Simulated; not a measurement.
One change: `CC[N](C)[Zr]([Cl])([Cl])[N](C)CC` becomes `CC[N](C)[Zr]([OH])([Cl])[Cl]`.

PBE0-D4/def2-TZVP geometries, multiplicity 1. Each molecule was computed in one conformer, which needn't be the lowest.

Elements past krypton have def2 core potentials.

```json
{"property": "size of the dipole moment (B3LYP/def2-TZVPP) / D", "`CC[N](C)[Zr]([Cl])([Cl])[N](C)CC`": "4.07"}
{"property": "HOMO–LUMO gap (PBE0/def2-TZVPP) / eV", "`CC[N](C)[Zr]([Cl])([Cl])[N](C)CC`": "5.75"}
{"property": "LUMO energy (ωB97M-V/def2-TZVPP) / eV", "`CC[N](C)[Zr]([Cl])([Cl])[N](C)CC`": "0.97"}
{"property": "size of the dipole moment (ωB97M-V/def2-TZVPP) / D", "`CC[N](C)[Zr]([Cl])([Cl])[N](C)CC`": "3.99"}
{"property": "size of the dipole moment (PBE/def2-TZVPP) / D", "`CC[N](C)[Zr]([Cl])([Cl])[N](C)CC`": "4.09"}
{"property": "LUMO energy (PBE0/def2-TZVPP) / eV", "`CC[N](C)[Zr]([Cl])([Cl])[N](C)CC`": "-1.03"}
```

Task: Give the same properties after the change, and the shifts. (An estimate is asked.)

Result: The calculation gave: 
| property | `CC[N](C)[Zr]([OH])([Cl])[Cl]` | shift |
| --- | --- | --- |
| size of the dipole moment (B3LYP/def2-TZVPP) / D | 3.65 | -0.42 |
| HOMO–LUMO gap (PBE0/def2-TZVPP) / eV | 5.85 | 0.10 |
| LUMO energy (ωB97M-V/def2-TZVPP) / eV | 0.73 | -0.24 |
| size of the dipole moment (ωB97M-V/def2-TZVPP) / D | 3.62 | -0.37 |
| size of the dipole moment (PBE/def2-TZVPP) / D | 3.68 | -0.41 |
| LUMO energy (PBE0/def2-TZVPP) / eV | -1.15 | -0.12 |

With PBE0 the HOMO falls by 0.22 eV and the LUMO falls by 0.12 eV, so the gap widens by about 0.10 eV. PBE moves the HOMO by -0.20 eV and ωB97M-V by -0.20 eV. Dipoles are sizes alone; their direction can turn.

B3LYP here is the variant with VWN-RPA as its local correlation; programs differ in this.

Positive LUMOs are unbound, so they and the gaps depend on the basis.

Wall-clock times of runs on species here (17 to 27 atoms): PBE0-D4/def2-TZVPP single point (2 runs), 2.4 to 4.4 s each; B97M-V/def2-TZVPP single point (2 runs), 3.4 to 6.5 s each; wB97M-V/def2-TZVPP single point (2 runs), 4.7 to 5.5 s each; PBE0-D4/def2-TZVP relaxation (2 runs), 52 to 56 s each. They ran on one NVIDIA H100 GPU, with 4 to 11 threads of AMD EPYC 7R13. The hosts and some GPUs were shared, and the program was a development build.
